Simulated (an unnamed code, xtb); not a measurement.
One start, two levels: [Al(Me)(OSiOH3)]+, ligands placed rigidly round Al1: bent 90.

```xyz
13

Al    -0.5909    -0.4753    -2.1169
C     -0.2355     1.4535    -2.0971
H      0.8377     1.6244    -2.2348
H     -0.5512     1.8666    -1.1318
H     -0.7928     1.9370    -2.9074
O     -0.1786    -0.5672    -0.5614
Si     0.1273    -0.8114     1.1285
O     -1.2522    -1.4970     1.5614
O      0.4593     0.6447     1.7077
O      1.3879    -1.7875     1.2240
H     -1.3054    -2.2267     2.1735
H     -0.1887     1.3139     1.9156
H      2.2829    -1.4749     1.3386
```
Charge +1, spin multiplicity 1.

With GFN2-xTB in xtb the first stationary point (not proven a minimum (small imaginary modes left: 14i cm⁻¹)) lies 1.94 eV below the start; the intended bonds are there, in a shape that is linear; point group C3.

What does PBE0/def2-SVP, restricted (unnamed code) give from the same start?

A different structure: the first stationary point (minimum) lies 3.16 eV below the start; it rearranges (formed Al1–O9), and the centre is planar with angles of 82°, 130° and 147°; point group C1.
Bond lengths (Å): Al1–C2 1.904, Al1–O6 1.731, Al1–O9 1.861, C2–H3 1.102, C2–H4 1.102, C2–H5 1.101, O6–Si7 1.641, Si7–O8 1.609, Si7–O9 1.805, Si7–O10 1.609, O8–H11 0.964, O9–H12 0.969, O10–H13 0.963; angles (°): C2–Al1–O6 147.3, C2–Al1–O9 130.5, O6–Al1–O9 82.3, Al1–C2–H3 110.9, Al1–C2–H4 110.6, Al1–C2–H5 110.5, H3–C2–H4 108.0, H3–C2–H5 108.5, H4–C2–H5 108.3, Al1–O6–Si7 100.7, O6–Si7–O8 118.2, O6–Si7–O9 86.6, O6–Si7–O10 118.8, O8–Si7–O9 103.2 (the first ones only).  Bonds are judged by distance (1.2 times the sum of covalent radii, 1.32 for bridging hydrogen, 1.5 where pieces are held stiffly; atoms across a flat four-ring of two O, N, S or halogen bridges, and doubly bridged s-block atoms, are not joined).
